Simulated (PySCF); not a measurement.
**Telling isomers of C$_{7}$H$_{13}$N$_{3}$ apart by NMR**

[PySCF: geometry: GFN2-xTB; NMR shieldings at PBE0/pcSseg-1/GIAO; single conformer; non-relativistic; one averaged value for each set of equivalent atoms; gas phase]

Shifts are taken against calculated references (same method and geometry level): 1H, 13C vs TMS. Where no couplings were computed, multiplicities follow the n + 1 count of equivalent neighbours, and m marks all less simple cases (inequivalent or close neighbours, rings, F or P nearby). Shifts are as computed. Against solution values, carbons near 30 ppm lie about +3 ppm off and those near 130 ppm about +5 ppm. Of 1211 compounds with measured shifts, 218 miss one by over three times the rms of a fit or turn the order of signals round; such compounds aren't used in these exercises.

(1) Tabulate the signals of `Cc1nn(C(C)C)nc1C`, `Cc1nncn1C(C)(C)C` and their relative energies.

(2) What is the quickest way to tell Cc1nn(C(C)C)nc1C from Cc1nncn1C(C)(C)C?

Answers

(1) 
```json
{"SMILES": "Cc1nn(C(C)C)nc1C", "carbon types": "2×C 1×CH 4×CH3", "δC": "145.5, 57.1, 25.2, 12.7", "δH": "4.58 (sept, 1H), 2.39 (s, 6H), 1.48 (d, 6H)", "E rel. (kcal/mol)": "0.0"}
{"SMILES": "Cc1nncn1C(C)(C)C", "carbon types": "2×C 1×CH 4×CH3", "δC": "152.3, 143.8, 53.4, 31.9, 17.3", "δH": "7.76 (s, 1H), 2.71 (s, 3H), 1.59 (s, 9H)", "E rel. (kcal/mol)": "3.1"}
```

Energies are electronic energies at PBE0/pcSseg-1 on these geometries, without zero-point or thermal terms, each for the one conformer computed, which needn't be the lowest.

(2) Count the carbon signals: 4 against 5. The first has an sp3 CH bonded to N at 57.1 ppm, the second an aromatic CH between two ring heteroatoms at 143.8 ppm. Their most deshielded carbons lie at 145.5 and 152.3 ppm. In the proton spectra the most deshielded non-exchanging signals are 4.58 (sept, 1H) and 7.76 (s, 1H).

Of two timed runs behind this (PBE0/pcSseg-1 NMR shielding; inputs of 23 atoms), the shorter took 52 s of wall time and the longer 3.1 min, on one thread (processor not recorded).
